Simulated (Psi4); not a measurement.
**MP2, SCS-MP2 and SOS-MP2 from spin components**

System: allene (C$_{3}$H$_{4}$), singlet, geometry from GFN2-xTB. Level: MP2/def2-SVP run with Psi4. Sums are taken with unrounded values, so a last digit can differ.

The Psi4 input:
```
memory 2 GB

molecule mol {
0 1
  C    -0.000000   -0.000000    0.000000
  C    -0.024285   -0.007976    1.293233
  C     0.024285    0.007976   -1.293233
  H    -0.022800    0.905211    1.866297
  H    -0.047072   -0.928159    1.854534
  H     0.951478   -0.000770   -1.843280
  H    -0.881606    0.023718   -1.877551
}

set basis def2-svp
set reference rhf

energy('mp2')
print_variables()
```

It gave an SCF energy of -115.777998 Eh, a same-spin correlation energy of -0.093986 Eh and an opposite-spin one of -0.304723 Eh.

### Question
Work out the MP2, SCS-MP2 (6/5 and 1/3) and SOS-MP2 (1.3 and 0) correlation and total energies.

### Answer
MP2: -0.304723 + (-0.093986) = -0.398709 Eh, total -116.176707 Eh, as the program printed. SCS-MP2: 1.2 × (-0.304723) + (-0.093986)/3 = -0.396997 Eh, total -116.174995 Eh. SOS-MP2: 1.3 × (-0.304723) = -0.396140 Eh, total -116.174139 Eh. Opposite spins carry 76 % of the MP2 correlation; same-spin pairs are already kept apart by exchange.
